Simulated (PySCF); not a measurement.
## One change to the structure, seen by NMR

Starting compound: SMILES CC(C)=C(C=O)C[SiH2]Cl, C6H11ClOSi.

¹H NMR (400 MHz, computed): δ 9.62 (s, 1H), 5.68 (t, 2H), 2.37 (s, 3H), 2.14 (s, 3H), 1.45 (t, 2H). ¹³C{¹H} NMR (computed): δ 193.1 (CH), 175.8 (C), 141.7 (C), 27.9 (CH3), 22.6 (CH3), 20.2 (CH2).

Rapidly exchanging positions averaged, relativity neglected, no solvent model, single conformer. Geometry from GFN2-xTB; NMR shieldings at PBE0/pcSseg-1/GIAO; PySCF 2.14.0 with density-fitted response routines.

References, each an isolated molecule treated in the same way: ¹H (σ = 31.72 ppm), ¹³C (σ = 186.93 ppm) against TMS. Splittings of carbon signals by F and P are missing where no couplings were computed. Where no couplings were computed, multiplicities follow the n + 1 count of equivalent neighbours, and m marks all less simple cases (inequivalent or close neighbours, rings, F or P nearby). Shifts are as computed. Against solution values, carbons near 30 ppm lie about +3 ppm off and those near 130 ppm about +5 ppm. Of 1309 compounds with measured shifts, 239 miss one by over three times the rms of a fit or turn the order of signals round; such compounds aren't used in these exercises.

Product 1. ¹H NMR (400 MHz, computed): δ 10.04 (s, 1H), 5.52 (m, 1H), 5.15 (m, 1H), 2.31 (s, 3H), 2.10 (s, 3H), 1.89 (m, 1H), 0.97 (d, 3H). ¹³C{¹H} NMR (computed): δ 197.2 (CH), 166.1 (C), 148.2 (C), 27.8 (CH), 24.8 (CH3), 22.6 (CH3), 14.4 (CH3).

Product 2. ¹H NMR (400 MHz, computed): δ 10.84 (s, 1H), 10.75 (s, 1H), 5.35 (t, 2H), 2.25 (s, 3H), 2.23 (t, 2H). ¹³C{¹H} NMR (computed): δ 202.6 (CH), 191.3 (CH), 160.7 (C), 154.1 (C), 29.2 (CH2), 13.4 (CH3).

Product 3. ¹H NMR (400 MHz, computed): δ 10.42 (s, 1H), 5.11 (m, 2H), 2.41 (s, 3H), 2.18 (s, 3H), 1.93 (m, 2H). ¹³C{¹H} NMR (computed): δ 191.8 (CH), 164.3 (C), 138.5 (C), 26.2 (CH3), 21.8 (CH3), 19.9 (CH2).

Product 4. ¹H NMR (400 MHz, computed): δ 10.35 (s, 1H), 5.37 (t, 2H), 4.13 (t, 2H), 2.38 (s, 3H), 2.26 (s, 3H). ¹³C{¹H} NMR (computed): δ 200.4 (CH), 182.2 (C), 140.0 (C), 30.4 (CH3), 24.3 (CH3).

Problem. Each product comes from one edit: CH2 replaced by C=O (`C/C(C=O)=C(/C=O)C[SiH2]Cl`); Cl replaced by F (`CC(C)=C(C=O)C[SiH2]F`); H on C replaced by CH3 (`CC(C)=C(C=O)[C@H](C)[SiH2]Cl`); C replaced by Si (`CC(C)=C(C=O)[SiH2][SiH2]Cl`). Which is which?

Solution. 
- Product 1: H on C replaced by CH3, CC(C)=C(C=O)[C@H](C)[SiH2]Cl. δC 148.2: α carbon of a C=C–C=O unit; as expected for a trigonal carbon in a double bond. δH 10.04: hydrogen on an aldehyde carbonyl carbon; the formyl region, downfield of aromatic protons.
- Product 2: CH2 replaced by C=O, C/C(C=O)=C(/C=O)C[SiH2]Cl. δH 10.84, 10.75: hydrogen on an aldehyde carbonyl carbon; deshielded by the polar, anisotropic C=O bond. δH 2.25: hydrogen on an allylic methyl carbon; allylic position.
- Product 3: Cl replaced by F, CC(C)=C(C=O)C[SiH2]F. δC 138.5: α carbon of a C=C–C=O unit; the olefinic region. δH 10.42: hydrogen on an aldehyde carbonyl carbon; the formyl region, downfield of aromatic protons.
- Product 4: C replaced by Si, CC(C)=C(C=O)[SiH2][SiH2]Cl. δC 140.0: α carbon of a C=C–C=O unit; the olefinic region. δH 10.35: hydrogen on an aldehyde carbonyl carbon; deshielded by the polar, anisotropic C=O bond.

Cost: 5 timed runs behind this (PBE0/pcSseg-1 NMR shielding; inputs of 19 to 23 atoms) needed 50 s to 3.2 min of wall time each (median 79 s), on one thread of various Arm Neoverse and Intel Xeon processors. The hosts were shared with other jobs, which can slow a run.
